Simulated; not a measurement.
Species: Rg I. Configuration: [Rn] 5f14 6d10 7s0.5 7d0.5 (fractional occupations, a model configuration). Calculated with a radial shooting solver on a logarithmic mesh with Libxc functionals: non-relativistic Kohn-Sham, SCAN, spin-polarised, spherical densities, point nucleus; open shells are filled with parallel spins first (spin-orbit coupling, left out, can overturn this in heavy ions); meta-GGA in the generalised Kohn-Sham scheme; relativity is left out, which matters for an element this heavy.

Unscreened Slater integrals over Kohn-Sham orbitals (hartree). They are taken over the spin-up orbitals.

| integral | value |
|---|---|
| F0(7d,7d) | 0.057516 |
| F2(7d,7d) | 0.031018 |
| F4(7d,7d) | 0.020442 |
| F0(7d,7s) | 0.073319 |
| G2(7d,7s) | 0.0017132 |
| F0(7d,6d) | 0.073624 |
| F2(7d,6d) | 0.0026635 |
| F4(7d,6d) | 0.00047341 |
| G0(7d,6d) | 0.00022537 |
| G2(7d,6d) | 0.00025677 |
| G4(7d,6d) | 0.00019993 |
| F0(7d,6p) | 0.073711 |
| F2(7d,6p) | 0.0015789 |
| G1(7d,6p) | 0.00036640 |
| G3(7d,6p) | 0.00024603 |
| F0(7s,7s) | 0.26295 |
| F0(7s,6d) | 0.31922 |
| G2(7s,6d) | 0.055900 |
| F0(7s,6p) | 0.33057 |
| G1(7s,6p) | 0.017348 |
| F0(6d,6d) | 0.51350 |
| F2(6d,6d) | 0.26931 |
| F4(6d,6d) | 0.17917 |
| F0(6d,6p) | 0.58190 |
| F2(6d,6p) | 0.29507 |
| G1(6d,6p) | 0.35512 |
| G3(6d,6p) | 0.22200 |
| F0(6p,6p) | 0.69027 |
| F2(6p,6p) | 0.37915 |

Derived for the open shells (J is the average intra-shell exchange parameter used in DFT+U). 7d: Racah B = F2/49 - 5 F4/441 = 0.0004013 hartree, C = 35 F4/441 = 0.001622 hartree, C/B = 4.04, F4/F2 = 0.659, J = (F2 + F4)/14 = 0.003676 hartree.

Timing: the run behind this needed 0.33 s of wall time on one thread (processor not recorded).
